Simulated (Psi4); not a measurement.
Br4Ti (SMILES [Br][Ti]([Br])([Br])[Br]), singlet, at a GFN2-xTB geometry (such geometries of metal compounds can be far from the true shape).

Input for Psi4:
```
memory 2 GB

molecule mol {
0 1
  Ti    0.000000   -0.000000   -0.000000
  Br    1.837950   -0.531399   -1.351868
  Br    0.722307    0.336398    2.202975
  Br   -1.015478    1.955289   -0.796014
  Br   -1.544778   -1.760289   -0.055093
}

set basis sto-3g
set reference rks

energy('b3lyp')
print_variables()
```

Q: What does this run give for the total energy, dipole moment, nuclear repulsion energy, number of basis functions?

A: 
```yaml
total_energy: -11025.0955 Eh
dipole_moment: 0.00 D
nuclear_repulsion_energy: 1712.4479 Eh
number_of_basis_functions: 90
```
